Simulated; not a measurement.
Values are calculated unless marked as measured or tabulated.
Au43+, 36 electrons, occupied as [Kr].

Level of theory: scalar-relativistic Kohn-Sham, LDA (Slater exchange, VWN5 correlation), spin-polarised, spherical densities, finite nucleus; Fermi nuclear charge, rms radius 5.4371 fm (a radial shooting solver on a logarithmic mesh with Libxc functionals).

Energy parts (eV):
part                       energy
total                  -483928.05
kinetic                 544917.90
electron-nucleus      -1123172.70
Hartree                 101642.90
exchange-correlation     -7316.15

Orbitals (lengths in bohr, moments of r in powers of bohr; r(max) is where P^2 peaks):
orbital  occ.  eigenvalue (eV)   r(max)      <r>       <r^4>      <r^2>
1s          2        -82746.45  0.01043  0.01688   4.259e-07  0.0003939
2s          2        -16307.32  0.06021  0.07113  0.00006212   0.005993
2p          6        -14389.49  0.04981  0.06420  0.00005027   0.005038
3s          2        -5355.214   0.1687   0.1818    0.002125    0.03774
3p          6        -4796.335   0.1677   0.1822    0.002287    0.03845
3d         10        -4214.995   0.1360   0.1643    0.001699    0.03145
4s          2        -2482.104   0.3603   0.3664     0.03157     0.1509
4p          6        -2274.188   0.3719   0.3779     0.03664     0.1616

The highest occupied level is 4p at -2274.2 eV. Summed over all electrons, <r^2> = 1.935 bohr^2, which gives a Langevin (diamagnetic) susceptibility term of -1.53 x 10^-6 cm^3/mol. The density falls to 0.001 e/bohr^3 at r = 0.97 bohr. The electron density at the nucleus is 2.295e+06 e/bohr^3 (large components only).

Run time: the run behind this took 0.17 s of wall time on one thread (processor not recorded).
